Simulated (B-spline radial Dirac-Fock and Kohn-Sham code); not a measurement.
Photoelectron lines of Es⁷⁺ at 784 eV

System: the Es⁷⁺ ion, configuration 1s2 2s2 2p6 3s2 3p6 3d10 4s2 4p6 4d10 4f14 5s2 5p6 5d10 5f6 6s2 6p6.

Calculated with a radial atomic solver, using Dirac-Hartree-Slater photoionisation with all multipoles and Dirac-Fock thresholds. The asymmetry parameter β is from the dipole term alone. Kinetic energies are from the vacuum level. Open shells are spread statistically over j, without multiplet splitting.

```
subshell  electrons  binding (eV)  kinetic (eV)  σ (kb)     β
   4f5/2          6         687.8         96.17    1530  0.44
   4f7/2          8         671.0         113.0    2050  0.39
      5s          2         560.4         223.6    25.3  0.85
   5p1/2          2         478.1         305.9    17.3  0.02
   5p3/2          4         387.5         396.5    95.9  0.46
   5d3/2          4         263.4         520.6    85.3  0.14
   5d5/2          6         249.4         534.6     141  0.66
   5f5/2       2.57         115.2         668.8    74.2  0.71
   5f7/2       3.43         112.9         671.1    97.4  0.77
      6s          2         166.0         618.0    7.83  1.16
   6p1/2          2         135.8         648.2    4.98  0.47
   6p3/2          4         115.8         668.2    23.0  0.78
```

Branching ratios of the spin-orbit partners (statistical value in brackets): 4f 1.34 (1.33), 5p 5.53 (2.00), 5d 1.65 (1.50), 5f 1.31 (1.33), 6p 4.62 (2.00).

Run: 12 s of CPU time on 1 thread of Neoverse-N1 (shared host), peak memory 0.44 GiB.
